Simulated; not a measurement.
Kinetic energies: the exact non-interacting value of the Kohn-Sham orbitals and orbital-free approximations, in hartree. Species: Fr [Rn] 7s1; He [He]; He [He]; Rn [Rn]. All-electron calculation, non-relativistic Kohn-Sham, PBE, spin-polarised, spherical densities, point nucleus. Program: a radial shooting solver on a logarithmic mesh with Libxc functionals. Every spin shell is full or empty, so the densities are truly spherical. Functionals are evaluated on that one density, not self-consistently.

functional	Fr	He	He	Rn
exact	22474.8	2.85595	2.85595	21865.8
Thomas-Fermi	21469	2.5348	2.5348	20883
von Weizsacker	7733.7	2.8559	2.8559	7553.2
TF + vW/9	22328	2.8521	2.8521	21722
TF + vW/5	23015	3.1060	3.1060	22394
LC94	22484	2.8432	2.8432	21874
revAPBEK	22518	2.8667	2.8667	21908
Perdew 92	22330	2.8527	2.8527	21724
Thakkar	22298	2.8523	2.8523	21694
Pearson	22296	2.7157	2.7157	21691
LKT	25942	4.5364	4.5364	25254
PG1	25176	4.3170	4.3170	24505
DePristo-Kress	22433	2.8442	2.8442	21825
Ernzerhof	22373	2.9439	2.9439	21766

Run times: 4 timed runs behind this needed 0.13 to 0.46 s of wall time each, on one thread (processor not recorded).
